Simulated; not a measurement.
Species: Og+. Configuration: [Rn] 5f14 6d10 7s2 7p(up 3, down 2) (not the ground configuration). All-electron calculation, scalar-relativistic Kohn-Sham, LDA (Slater exchange, Perdew-Wang correlation), spin-polarised, spherical densities, point nucleus. Program: a radial shooting solver on a logarithmic mesh with Libxc functionals.

Unscreened Slater integrals over Kohn-Sham orbitals (hartree). They are taken over the spin-up orbitals.

integral      value
F0(7p,7p)   0.35327
F2(7p,7p)   0.19406
F0(7p,7s)   0.40543
G1(7p,7s)   0.19053
F0(7p,6d)   0.42835
F2(7p,6d)   0.15132
G1(7p,6d)  0.058567
G3(7p,6d)  0.049754
F0(7s,7s)   0.51128
F0(7s,6d)   0.57319
G2(7s,6d)   0.19369
F0(6d,6d)   0.69290
F2(6d,6d)   0.37443
F4(6d,6d)   0.25518

Derived for the open shells (J is the average intra-shell exchange parameter used in DFT+U). 7p: J = F2/5 = 0.03881 hartree.

The calculation behind this needed 0.41 s (wall time) on one thread (processor not recorded).
